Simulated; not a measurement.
Values are calculated unless marked as measured or tabulated.
Species: Md. Configuration: [Rn] 5f13 7s2. Code: a radial shooting solver on a logarithmic mesh with Libxc functionals. Model: Dirac Kohn-Sham, relativistic LDA (MacDonald-Vosko exchange, VWN5 correlation), spin-unpolarised, spherical densities, finite nucleus; open shells are shared between the two j in proportion to 2j + 1; Fermi nuclear charge, rms radius 5.89 fm.

Normalised radial functions P(r) = r R(r) (large component), r in bohr:

r	5f7/2	7s1/2
0.001349	0.0000	0.0299
0.002216	0.0000	0.0371
0.003668	0.0000	0.0417
0.006023	0.0000	0.0383
0.00989	0.0002	0.0191
0.01637	0.0012	-0.0204
0.02688	0.0068	-0.0584
0.04415	0.0327	-0.0374
0.07308	0.1281	0.0608
0.12	0.3480	0.0521
0.1986	0.5435	-0.1115
0.3262	0.1886	0.0392
0.5357	-0.6832	0.1220
0.8867	-1.0139	-0.2397
1.456	-0.6361	-0.0230
2.391	-0.2486	0.4902
3.958	-0.0658	0.5222
6.5	-0.0107	0.2056
10.76	-0.0007	0.0234
17.67	0.0000	0.0005

5f7/2: eigenvalue -4.685 eV, 1 radial node at r = 0.366 bohr, <r> = 1.12 bohr, 90 % of the charge inside 1.82 bohr. 7s1/2: eigenvalue -4.283 eV, 6 radial nodes at r = 0.0130, 0.0546, 0.141, 0.306, 0.637, 1.49 bohr, <r> = 3.77 bohr, 90 % of the charge inside 5.62 bohr.

Run time: the calculation behind this took 0.25 s on one thread (processor not recorded).
